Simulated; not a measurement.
Neutral boron, 5 electrons, occupied as [He] 2p3 (not the ground configuration). All-electron calculation, scalar-relativistic Kohn-Sham, BLYP, spin-polarised, spherical densities, finite nucleus; open shells are filled with parallel spins first; Fermi nuclear charge, rms radius 2.406 fm. Program: a radial shooting solver on a logarithmic mesh with Libxc functionals.

Normalised radial functions P(r) = r R(r), r in bohr:

| r | 1s up | 1s down |
|---|---|---|
| 0.01377 | 0.2691 | 0.2699 |
| 0.01897 | 0.3610 | 0.3620 |
| 0.02591 | 0.4762 | 0.4775 |
| 0.03569 | 0.6243 | 0.6260 |
| 0.04915 | 0.8037 | 0.8059 |
| 0.06768 | 1.0090 | 1.0118 |
| 0.09246 | 1.2193 | 1.2225 |
| 0.1273 | 1.4150 | 1.4186 |
| 0.1754 | 1.5441 | 1.5476 |
| 0.2415 | 1.5516 | 1.5544 |
| 0.3299 | 1.4026 | 1.4037 |
| 0.4543 | 1.0949 | 1.0933 |
| 0.6256 | 0.7034 | 0.7001 |
| 0.8616 | 0.3489 | 0.3455 |
| 1.177 | 0.1264 | 0.1232 |
| 1.621 | 0.0280 | 0.0267 |
| 2.232 | 0.0033 | 0.0030 |
| 3.074 | 0.0002 | 0.0001 |
| 4.2 | 0.0000 | 0.0000 |
| 5.784 | 0.0000 | 0.0000 |
| 7.965 | 0.0000 | 0.0000 |

1s up: eigenvalue -182.07 eV, 0 radial nodes, <r> = 0.330 bohr, 90 % of the charge inside 0.593 bohr. 1s down: eigenvalue -181.29 eV, 0 radial nodes, <r> = 0.328 bohr, 90 % of the charge inside 0.591 bohr.

Cost: the run behind this took 0.18 s on one thread (processor not recorded).
